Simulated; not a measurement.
Gd IV, configuration [Xe] 4f7.

Calculated with a radial shooting solver on a logarithmic mesh with Libxc functionals: scalar-relativistic Kohn-Sham, PBE, spin-unpolarised, spherical densities, finite nucleus; Fermi nuclear charge, rms radius 5.1569 fm.

Energy parts (eV):
| part | energy |
|---|---|
| total | -306640.77 |
| kinetic | 329222.61 |
| electron-nucleus | -746431.21 |
| Hartree | 117312.67 |
| exchange-correlation | -6744.84 |

Orbitals (lengths in bohr, moments of r in powers of bohr; <r^-3> diverges for s and p1/2; r(max) is where P^2 peaks; r(90%) holds 90 % of the orbital's charge):
| orbital | occ. | eigenvalue (eV) | <r^-3> | <r^4> | r(90%) | r(max) |
|---|---|---|---|---|---|---|
| 1s | 2 | -50120.42 | - | 1.141e-06 | 0.0396 | 0.01392 |
| 2s | 2 | -8296.904 | - | 0.0001815 | 0.144 | 0.07901 |
| 2p | 6 | -7386.796 | 11420 | 0.0001356 | 0.134 | 0.06395 |
| 3s | 2 | -1858.829 | - | 0.007025 | 0.358 | 0.2242 |
| 3p | 6 | -1576.808 | 2397 | 0.007365 | 0.364 | 0.2200 |
| 3d | 10 | -1204.371 | 323.3 | 0.005880 | 0.344 | 0.1801 |
| 4s | 2 | -394.4140 | - | 0.1729 | 0.794 | 0.5156 |
| 4p | 6 | -301.4481 | 534.6 | 0.2267 | 0.851 | 0.5380 |
| 4d | 10 | -172.7905 | 60.32 | 0.3582 | 0.955 | 0.5588 |
| 5s | 2 | -74.6705 | - | 5.658 | 1.90 | 1.195 |
| 5p | 6 | -51.8448 | 75.75 | 10.51 | 2.22 | 1.348 |
| 4f | 7 | -33.6971 | 8.165 | 2.267 | 1.45 | 0.5669 |
| 5d | 0 | -24.6867 | 4.704 | 46.50 | 3.25 | 1.797 |
| 6s | 0 | -22.5262 | - | 160.7 | 4.38 | 2.883 |

The highest occupied level is 4f at -33.697 eV. For comparison, the ionisation energy in NIST's Atomic Spectra Database is 44.4 eV (semi-empirical). In exact Kohn-Sham theory the highest level is minus the ionisation energy, but local and semilocal functionals leave it too shallow, through self-interaction and a potential that decays too fast; potentials with the right tail come closer. The electron density at the nucleus is 6.582e+05 e/bohr^3 (large components only).

Beside tabulated values, note that spin-unpolarised runs miss the spin-polarisation part of the exchange energy of open shells.

Timing: the calculation behind this took 0.18 s of wall time on one thread (processor not recorded).
